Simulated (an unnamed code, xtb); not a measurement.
## C5H8O2Si: 4 structures ranked

4 gas-phase structures of C5H8O2Si, from a drawn sample of its isomers (lower ones may exist). Each was relaxed with GFN2-xTB; where two conformers were screened, the lower at r2SCAN-D4/def2-SVP is listed:

A. `C[C@@H]1C=CC(=O)O[SiH2]1`, a singlet
B. `Cc1ccc(O[SiH3])o1`, a singlet
C. `[SiH3]OC1=CCC=CO1`, a singlet
D. `[SiH3]OC1C=COC=C1`, a singlet

Question: Make a reasoned guess at their ranking by r2SCAN-D4/def2-SVP single-point energy.

Answer: Calculated order at r2SCAN-D4/def2-SVP: A (0.0), B (71.1), C (133.2), D (167.7) kJ/mol.

Energies above the lowest of each column, in kJ/mol; the last columns are at PBE-D3(BJ)/def2-SVP geometries and were run for some of them only (a dash: not run or not comparable):

```csv
structure,GFN2-xTB,HF/STO-3G,r2SCAN-D4/def2-SVP,PBE-D3(BJ)/def2-SVP,CCSD(T)/def2-SVP + ΔMP2/def2-TZVPP
A,68.7,1.9,0.0,0.0,0.0
B,0.0,0.0,71.1,71.0,87.2
C,70.3,72.1,133.2,132.2,139.1
D,111.9,150.2,167.7,–,–
```

CCSD(T)/def2-SVP + ΔMP2/def2-TZVPP puts A lowest of those it was run on; GFN2-xTB picks B, HF/STO-3G picks B. Flexible structures stand in one conformer each, not always the lowest. Frequencies (GFN2-xTB) were run for A, B, C alone. ΔMP2 is the change of the MP2 energy from the smaller to the larger basis.

Over these structures GFN2-xTB departs from r2SCAN-D4/def2-SVP by 49.5 kJ/mol on average once a common shift is removed. The r2SCAN-D4/def2-SVP energy: about 2.7 s on a shared host (unnamed code, xtb 6.7.1).
